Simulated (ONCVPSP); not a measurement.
# Ac: ONCV pseudisation with LDA (Perdew-Zunger), scalar-relativistic reference atom.

actinium, optimised norm-conserving Vanderbilt (ONCV), made with ONCVPSP 4.0.1 (LDA (Perdew-Zunger), scalar-relativistic). Core [Xe] 4f14 5d10, reference 6s2 6p6 6d1 7s1.5 (charge +0.5). Waves: 6s+7s: rc 2.70 bohr, ncon 4, nbas 8, qcut 3.6 1/bohr, 2 projectors; 6p: rc 1.95 bohr, ncon 4, nbas 7, qcut 4.3 1/bohr, 1 projector; 6d: rc 3.20 bohr, ncon 4, nbas 8, qcut 2.9 1/bohr, 1 projector; f scattering state at 0.04 Ha: rc 3.35 bohr, ncon 4, nbas 9, qcut 3.9 1/bohr, 2 projectors, debl 1 Ha. Local part: polynomial inside 1.95 bohr (lpopt 5, dvloc0 1 Ha). Core correction: Teter function, fcfact 2.75, rcfact 1.1.

In the f channel the program set the typed energies aside and used -0.104, 0.896 Ha.

All-electron outer shells of the reference configuration (LDA (Perdew-Zunger), scalar-relativistic, ld1.x):

```json
{"shell": "6s", "level (eV)": "-43.62", "outermost node (bohr)": "0.83", "outermost maximum (bohr)": "1.45"}
{"shell": "6p", "level (eV)": "-23.03", "outermost node (bohr)": "0.95", "outermost maximum (bohr)": "1.75"}
{"shell": "7s", "level (eV)": "-6.44", "outermost node (bohr)": "1.89", "outermost maximum (bohr)": "3.62"}
{"shell": "6d", "level (eV)": "-4.91", "outermost node (bohr)": "1.17", "outermost maximum (bohr)": "2.62"}
```

Task: Does the generator finish with these settings?

Result: Yes, a potential is produced and its reference levels are reproduced.

Task: Estimate the cutoffs (Ha) at which the residual kinetic energy of the hardest occupied pseudo-wave falls to 1 and 0.1 mHa per electron.

Result: 17 Ha and 36 Ha.

Task: Does the potential have ghost states?

Result: No bound ghost flagged; GHOST(+) flagged for s at 49.6 eV.

Task: Which valence shell sets the plane-wave cutoff?

Result: 6p: 17 Ha for 1 mHa per electron, against 5 Ha for 7s.

Task: Tests: 6s2 6p6 6d1 7s2; 6s2 6p6 6d1 7s1; 6s2 6p6 6d1 7s0; 6s1 6p6 6d1 7s2. Which has the largest error in its energy relative to the reference configuration, and how large is it?

Result: 6s1 6p6 6d1 7s2, with -297 meV (all-electron minus pseudo) on +43.15 eV.

The ONCVPSP run behind this needed 6.5 s of wall time on one thread (processor not recorded).
